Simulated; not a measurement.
Species: the protactinium ion Pa2+. Configuration: [Rn] 5f2.25 6d0.75 (fractional occupations, a model configuration).

Calculated with a radial shooting solver on a logarithmic mesh with Libxc functionals: scalar-relativistic Kohn-Sham, LDA (Slater exchange, Perdew-Wang correlation), spin-unpolarised, spherical densities, finite nucleus; Fermi nuclear charge, rms radius 5.6995 fm.

Energy parts (hartree):
part                       energy
total                 -27176.3125
kinetic                31768.5399
electron-nucleus      -68601.4746
Hartree                10105.3455
exchange-correlation    -448.7233

Orbitals (lengths in bohr, moments of r in powers of bohr; <r^-3> diverges for s and p1/2; r(max) is where P^2 peaks; r(90%) holds 90 % of the orbital's charge):
orbital  occ.  eigenvalue (hartree)   <1/r>  <r^-3>  r(90%)    r(max)
1s          2             -4145.942   120.1       -  0.0257  0.008298
2s          2             -772.4480   28.31       -  0.0910   0.04917
2p          6             -644.9315   23.81   45310  0.0885   0.04185
3s          2             -194.5960   10.45       -   0.221    0.1391
3p          6             -159.0776   9.178   10940   0.231    0.1415
3d         10             -127.5743   8.529    1229   0.217    0.1155
4s          2             -49.49846   4.557       -   0.467    0.3098
4p          6             -37.88124   4.021    2860   0.507    0.3306
4d         10             -25.96915   3.632   291.9   0.539    0.3338
4f         14             -13.26781   3.287   64.76   0.563    0.2904
5s          2             -11.24980   2.048       -   0.963    0.6460
5p          6              -7.67116   1.768   668.7    1.09    0.7177
5d         10              -3.86083   1.457   54.84    1.32    0.8157
6s          2              -2.13391  0.8707       -    2.15     1.383
6p          6              -1.28100  0.6944   107.1    2.67     1.654
7s          0              -0.53874  0.3535       -    5.06     3.260
5f       2.25              -0.53636  0.8614   4.696    2.57     1.117
6d       0.75              -0.51168  0.4470   4.669    4.20     2.370
7p          0              -0.36362  0.2786   17.30    6.42     4.141
7d          0              -0.19475  0.1883  0.9674    9.81     6.394
6f          0              -0.15633  0.1854  0.2218    10.1     5.941

The highest occupied level is 6d at -13.924 eV. The configuration is held as typed, so some empty levels lie below it. The density falls to 0.001 e/bohr^3 at r = 4.05 bohr. Summed over all electrons, <r^2> = 61.57 bohr^2, which gives a Langevin (diamagnetic) susceptibility term of -48.8 x 10^-6 cm^3/mol.

Timing: the run behind this took 0.19 s on one thread (processor not recorded).
